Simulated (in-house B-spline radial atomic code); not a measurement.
At²⁺. Computed with a B-spline radial atomic code. Model: non-relativistic spherical atom: semilocal Troullier-Martins pseudo-atom, one channel per l, against all electrons, high spin, G0W0 and RPA with empty states to l = 8, local potential for every l without a channel, a model core (radius 0 = none) keeps its share of the functional.

The core holds an angular momentum without a channel of its own, so the local potential lets valence electrons into it.

Without relativity these are model numbers for so heavy an element.

What the tables leave out is listed at the end.

The pseudopotential gives back the lowest level of each angular momentum of its own functional in the configuration it was made in; a second state of the same l is only approximately right. Exact exchange, RPA and GW see the smooth pseudo-orbitals and miss the exchange with the core, for which the functional's share stands in. The column with an uncorrelated core keeps all orbitals and exact exchange, and so separates missing core correlation from pseudisation. Only the three outermost levels and the lowest empty one were computed. RPA here is direct RPA, with no exchange kernel, and its energies carry an (l + 1/2)⁻⁴ tail. A hybrid on a potential with a model core restores only its own semilocal share of the core's exchange.

Command:
```bash
python run_psgw.py task.json out
```
Settings (lengths in bohr, energies in hartree):
```
Z                      85
electrons              83
configuration          [Xe] 4f14 5d10 6s2 6p3
generated_in           [Xe] 4f14 5d10 6s2 6p3
functional             pbe,pbe
core_shells            13
radius_factor          1.3
core_correction        False
```

Time taken, with all properties: 55 s on 1 thread of Arm Neoverse N1 (shared host).

Given: made with PBE; model core radius 0 bohr; local radius 2.606 bohr; mean-field start PBE.

Valence shells of the generating configuration: 6s, 6p.

Channel: s 2.466, p 2.786, d 3.4 (radii in bohr).

Computed: largest level miss in the spin-unpolarised generating configuration 0 eV; valence RPA correlation energy all-electron orbitals -0.16785 hartree; valence RPA correlation energy pseudo -0.18702 hartree; pseudo-atom RPA polarisability 15.861 bohr³.

```csv
level,occupied,mean-field all-electron (eV),mean-field pseudo minus all (eV),G0W0 all-electron (eV),G0W0 uncorrelated core minus all (eV),G0W0 pseudo minus all (eV),exchange self-energy all-electron (eV),exchange self-energy pseudo (eV)
6p up,1,-23.749,-0.025,-28.411,0.404,0.217,-18.874,-15.066
6s down,1,-30.683,0.355,-35.304,1.017,0.82,-17.447,-11.613
6p down (empty),0,-21.436,0.306,-18.139,0.495,0.306,-6.3712,-2.52
```

(1) What is the all-electron RPA polarisability, core included?

Given: mean-field start PBE0.

Computed: valence RPA correlation energy all-electron orbitals -0.15286 hartree; all-electron RPA polarisability, core included 14.396 bohr³; pseudo-atom RPA polarisability 14.426 bohr³.

```json
{"level": "6p up", "occupied": "1", "mean-field all-electron (eV)": "-25.059", "mean-field pseudo minus all (eV)": "0.053", "G0W0 all-electron (eV)": "-28.532", "G0W0 uncorrelated core minus all (eV)": "0.392", "G0W0 pseudo minus all (eV)": "0.223", "exchange self-energy all-electron (eV)": "-18.846", "exchange self-energy pseudo (eV)": "-15.071"}
{"level": "6s down", "occupied": "1", "mean-field all-electron (eV)": "-31.614", "mean-field pseudo minus all (eV)": "0.279", "G0W0 all-electron (eV)": "-35.268", "G0W0 uncorrelated core minus all (eV)": "1.011", "G0W0 pseudo minus all (eV)": "0.798", "exchange self-energy all-electron (eV)": "-17.277", "exchange self-energy pseudo (eV)": "-11.612"}
{"level": "6p down (empty)", "occupied": "0", "mean-field all-electron (eV)": "-20.328", "mean-field pseudo minus all (eV)": "0.221", "G0W0 all-electron (eV)": "-17.987", "G0W0 uncorrelated core minus all (eV)": "0.48", "G0W0 pseudo minus all (eV)": "0.302", "exchange self-energy all-electron (eV)": "-6.1141", "exchange self-energy pseudo (eV)": "-2.4806"}
```

(2) What is the valence RPA correlation energy pseudo?

Given: mean-field start Hartree-Fock.

Computed: valence RPA correlation energy all-electron orbitals -0.12124 hartree; valence RPA correlation energy pseudo -0.13677 hartree; all-electron RPA polarisability, core included 11.881 bohr³.

```
          level  occupied  mean-field all-electron (eV)  mean-field pseudo minus all (eV)  G0W0 all-electron (eV)  G0W0 uncorrelated core minus all (eV)  G0W0 pseudo minus all (eV)  exchange self-energy all-electron (eV)  exchange self-energy pseudo (eV)
          6p up         1                       -28.122                             0.033                 -28.804                                   0.36                       0.318                                 -18.546                           -15.043
        6s down         1                       -32.978                             0.108                 -35.203                                  0.962                       0.886                                 -16.694                           -11.525
          6s up         ?                             ?                                 ?                       ?                                      ?                           ?                                       ?                                 ?
6p down (empty)         0                       -15.957                              0.09                 -17.749                                    0.4                       0.393                                 -5.1905                           -2.2874
```

(3) What belongs in the row 6s up?

(4) What is the pseudo-atom RPA polarisability?

## Answers

(1) 15.834 bohr³.

(2) -0.171 hartree.

(3) occupied: 1; mean-field all-electron (eV): -40.376; mean-field pseudo minus all (eV): -0.146; G0W0 all-electron (eV): -38.81; G0W0 uncorrelated core minus all (eV): 0.386; G0W0 pseudo minus all (eV): 0.348; exchange self-energy all-electron (eV): -23.918; exchange self-energy pseudo (eV): -19.192.

(4) 11.626 bohr³.

Among the listed levels the largest G0W0 shift of the pseudo-atom is +0.89 eV, for 6s down on the Hartree-Fock start, while leaving the core uncorrelated moves that level by +0.96 eV. The rest, -0.08 eV, comes from pseudisation and the lost core exchange. Not in the tables (levels of low weight, unsolved or above zero; the highest and the empty levels are kept at any weight): on PBE the G0W0 levels 6s up (pseudo minus all +0.23 eV, weights 0.30 and 0.31); on PBE0 the G0W0 levels 6s up (pseudo minus all +0.36 eV, weights 0.40 and 0.34).
